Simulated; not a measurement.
Consider the cleavage of the Si–Si bond: `CN[SiH2][SiH3]` + NH₃ → `CN[SiH2]N` + SiH₄.

Computed with an electronic-structure code on PBE0-D4/def2-TZVP structures; ΔE is electronic, products minus reactants. CBS: MP2 limit from def2 TZ/QZ plus the TZ coupled-cluster correction, frozen cores. This one scheme is used for every species. DFT in def2-TZVPP. B3LYP here is the variant with VWN-RPA as its local correlation; programs differ in this. Each species was taken in one conformer, which may not be the lowest.

| level | ΔE (kJ/mol) |
| --- | --- |
| r2SCAN | -63.0 |
| B3LYP | -69.3 |
| MP2/def2-SVP | -73.1 |
| SCS-MP2/def2-QZVPP | -77.3 |

Task: What does CCSD(T)/CBS give? (Estimate.)

Result: Computed: -67.2 kJ/mol. The listed levels differ from it by 4.2, -2.1, -5.9, -10.1 kJ/mol.

Largest T1 diagnostic among the species: 0.012.

The D4 term adds +3.8 kJ/mol with B3LYP and +2.4 kJ/mol with PBE0; it sums over pairs of atoms, weighted by their polarisabilities, and B3LYP, whose exchange is more repulsive, gets the larger term. Leaving LDA and LC-ωPBE aside and taking each functional with its dispersion term where it has one, the values, not all of them listed here, spread over 26.3 kJ/mol, from CAM-B3LYP-D4 to PBE-D4. LDA lies −8.0 kJ/mol from PBE without D4.

CCSD(T)/CBS has its own doubt, a few kJ/mol and more with outer-core shells, so smaller differences from it don't rank the levels.

Wall-clock times of runs on species here (4 to 13 atoms): PBE0-D4/def2-TZVPP single point (4 runs), 0.45 to 2 s each; PBE0-D4/def2-TZVP vibrational analysis (4 runs), 7.5 to 99 s each. They ran on 2 to 4 threads of AMD EPYC 7B13 or AMD EPYC 7R13 (where recorded). Some hosts were shared, so the times are rough. The program was a development build.
